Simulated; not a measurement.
One reagent, a row of partners

Four-centre ligand exchange: C₂H₆Zn ([CH3][Zn][CH3]) meets different reagents, and the same bond of it breaks. Each row is one chosen step, not always the lowest open to these reactants.

Gas-phase electronic energies, without zero-point energy, by CCSD(T) at an estimated basis limit (MP2 extrapolated from triple and quadruple zeta, plus CCSD(T) − MP2 in triple zeta); the program, def2-TZVPP and QZVPP, frozen cores, on PBE0-D4/def2-TZVP structures. Extrapolation: Hartree–Fock as exp(−7.88 √X), correlation as X^−2.97. All energies, in kcal/mol, count from the separated reactants, without counterpoise correction; the start and end structures are the complexes reached by relaxing down from the saddle, and deeper ones may exist. Brackets give SMILES, or, where every atom is bracketed, only which atoms are joined. Steps whose reference was doubtful or whose search ended elsewhere are left out.

| reactants | products | broken | formed | start structure | saddle | end structure |
| --- | --- | --- | --- | --- | --- | --- |
| C₂H₆Zn ([CH3][Zn][CH3]) + H₂S | CH₄SZn ([CH3][Zn][SH]) + CH₄ | C–Zn, H–S | C–H, S–Zn | -3.56 | ? | -31.47 |
| C₂H₆Zn ([CH3][Zn][CH3]) + HF | CH₃FZn ([CH3][Zn][F]) + CH₄ | C–Zn, F–H | C–H, F–Zn | -3.07 | 9.66 | -28.20 |
| C₂H₆Zn ([CH3][Zn][CH3]) + H₂O | CH₄OZn ([CH3][Zn][OH]) + CH₄ | C–Zn, H–O | C–H, O–Zn | -5.71 | 19.21 | -18.85 |
| Si₄NH₁₁ ([NH2][Si]([SiH3])([SiH3])[SiH3]) + C₂H₆Zn ([CH3][Zn][CH3]) | CH₁₃NSi₄Zn ([CH3][Zn][NH][Si]([SiH3])([SiH3])[SiH3]) + CH₄ | C–Zn, H–N | C–H, N–Zn | -8.80 | 22.24 | -18.82 |
| C₂H₆Zn ([CH3][Zn][CH3]) + H₂ | CH₄Zn ([CH3][ZnH]) + CH₄ | C–Zn, H–H | C–H, H–Zn | -0.65 | 41.87 | -10.02 |

What is the height of the saddle for C₂H₆Zn ([CH3][Zn][CH3]) + H₂S? (To be estimated.)

The calculation gives: 18.71 kcal/mol relative to the separated reactants, between the members at 9.66 and 19.21; above its start structure the barrier is 18.71 − (-3.56) ≈ 22.28 kcal/mol.

T1 diagnostic: at most 0.015.

For scale, one of the runs: CCSD(T)/def2-TZVPP, 563 basis functions, launched by `dft run in.yaml --threads 11 --pin off --events-out ev --progress --plain --max-ram 174080MiB --backend cuda --devices 0, --max-vram 75GiB`. Hardware: 11 CPU threads of an AMD EPYC 7R13 and one NVIDIA H100, shared host. Wall time 44 s; peak host memory 1.6 GiB.
